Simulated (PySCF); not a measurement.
Compound: InMe2(tfac), C7H10F3InO2.
SMILES: `CC1=CC(=[O]->[In]([CH3])([CH3])[O]1)C(F)(F)F`

The closed-shell ground state was solved at several levels (PySCF, density fitting, gas phase). Geometry: PBE0-D3(BJ)/def2-SVP, one conformer, isolated molecule. Atoms past krypton carry effective core potentials; spin–orbit coupling is left out.

```csv
level,basis functions,total energy (Eh),HOMO (eV),LUMO (eV),gap (eV),dipole (D)
KT2/pcSseg-1 (def2-TZVP on In),304,-924.8513,-6.00,-2.74,3.26,2.83
PBE0/def2-SVPD,367,-911.6650,-7.12,-2.04,5.08,3.04
```

(1) Estimate the row for PBE0/pcSseg-1 (def2-TZVP on In), a basis of 304 functions; the other rows only guide the guess.

(2) Over all these levels, which gives the widest orbital gap and which the narrowest?

(3) How far do the dipole and the HOMO energy spread over the levels?

Results:

(1) Total energy -912.1058 Eh, HOMO -7.07 eV, LUMO -1.93 eV, gap 5.14 eV, dipole 2.97 D.

(2) PBE0/pcSseg-1 (def2-TZVP on In) (global hybrid, 25 % exact exchange) has the widest, 5.14 eV, and KT2/pcSseg-1 (def2-TZVP on In) (GGA) the narrowest, 3.26 eV. The two share the basis. From the narrowest to the widest the HOMO moves by -1.07 eV and the LUMO by +0.81 eV.

(3) The dipole runs from 2.83 to 3.04 D (mean 2.95 D) and the HOMO from -7.12 to -6.00 eV.

Wall times with 23 atoms in the input: PBE0/pcSseg-1 In:def2-TZVP NMR shielding, 45 s; KT2/pcSseg-1 In:def2-TZVP NMR shielding, 46 s; TDDFT PBE0/def2-SVPD, 74 s. They ran on 2 threads of AMD EPYC 9R45. This isn't a like-for-like benchmark. The hosts were shared with other jobs.
